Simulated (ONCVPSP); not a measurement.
Pseudopotential generation for Bi (Z = 83): ONCV, LDA (Perdew-Wang 92), scalar-relativistic.

bismuth, optimised norm-conserving Vanderbilt (ONCV), made with ONCVPSP 4.0.1 (LDA (Perdew-Wang 92), scalar-relativistic). Core [Kr] 4d10 4f14, reference 5s2 5p6 5d10 6s1.75 6p3.25. Waves: 5s+6s: rc 1.45 bohr, ncon 4, nbas 7, qcut 8.4 1/bohr, 3 projectors, debl 1.9 Ha; 5p+6p: rc 1.50 bohr, ncon 5, nbas 8, qcut 9.1 1/bohr, 2 projectors; 5d: rc 1.45 bohr, ncon 3, nbas 8, qcut 12.5 1/bohr, 2 projectors, debl 1.2 Ha. Local part: polynomial inside 1.10 bohr (lpopt 3, dvloc0 0 Ha). Core correction: Teter function, fcfact 1.4, rcfact 1.

Problem. Estimate the cutoffs (Ha) at which the residual kinetic energy of the hardest occupied pseudo-wave falls to 1 and 0.1 mHa per electron.

Solution. 33 Ha and 48 Ha.

Problem. What does a ghost test show?

Solution. No bound ghost flagged; GHOST(+) flags only above 600 eV.

Problem. Tests: 5s2 5p6 5d10 6s2 6p3; 5s2 5p6 5d10 6s2 6p2; 5s2 5p6 5d10 6s2 6p1; 5s2 5p6 5d10 6s2 6p2.5. Which has the largest error in its energy relative to the reference configuration, and how large is it?

Solution. 5s2 5p6 5d10 6s2 6p1, with -10.0 meV (all-electron minus pseudo) on +21.20 eV.

Run time: the ONCVPSP run behind this took 6 s (wall time) on one thread (processor not recorded).
